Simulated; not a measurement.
Species: the caesium ion Cs6+. Configuration: [Kr] 4d9 5s2 5p2 (not the ground configuration).

Method: scalar-relativistic Kohn-Sham, r2SCAN, spin-polarised, spherical densities, finite nucleus; open shells are filled with parallel spins first (spin-orbit coupling, left out, can overturn this in heavy ions); meta-GGA in the generalised Kohn-Sham scheme; Fermi nuclear charge, rms radius 4.8041 fm; computed with a radial shooting solver on a logarithmic mesh with Libxc functionals.

Energy parts (hartree):
part                       energy
total                  -7776.3757
kinetic                 8193.9719
electron-nucleus      -18667.7421
Hartree                 2887.0198
exchange-correlation    -189.6253

Orbitals (lengths in bohr, moments of r in powers of bohr):
| orbital | occ. | eigenvalue (hartree) | <r^2> |
|---|---|---|---|
| 1s up | 1 | -1321.017 | 0.0009255 |
| 1s down | 1 | -1321.009 | 0.0009255 |
| 2s up | 1 | -210.5916 | 0.01483 |
| 2s down | 1 | -210.5677 | 0.01482 |
| 2p up | 3 | -189.1288 | 0.01178 |
| 2p down | 3 | -189.1063 | 0.01178 |
| 3s up | 1 | -46.53137 | 0.1017 |
| 3s down | 1 | -46.52268 | 0.1017 |
| 3p up | 3 | -39.58296 | 0.1019 |
| 3p down | 3 | -39.57014 | 0.1019 |
| 3d up | 5 | -29.40501 | 0.08822 |
| 3d down | 5 | -29.38276 | 0.08820 |
| 4s up | 1 | -11.34047 | 0.5369 |
| 4s down | 1 | -11.26856 | 0.5375 |
| 4p up | 3 | -9.08468 | 0.6078 |
| 4p down | 3 | -9.01400 | 0.6079 |
| 4d up | 5 | -5.77602 | 0.7679 |
| 4d down | 4 | -5.70325 | 0.7639 |
| 5s up | 1 | -3.55938 | 2.691 |
| 5s down | 1 | -3.41772 | 2.679 |
| 5p up | 2 | -2.91921 | 3.251 |
| 5p down | 0 | -2.77379 | 3.227 |

The highest occupied level is 5p up at -79.436 eV. Summed over all electrons, <r^2> = 25.29 bohr^2, which gives a Langevin (diamagnetic) susceptibility term of -20 x 10^-6 cm^3/mol. The electron density at the nucleus is 3.064e+05 e/bohr^3 (large components only).

Cost: the run behind this needed 0.2 s of wall time on one thread (processor not recorded).
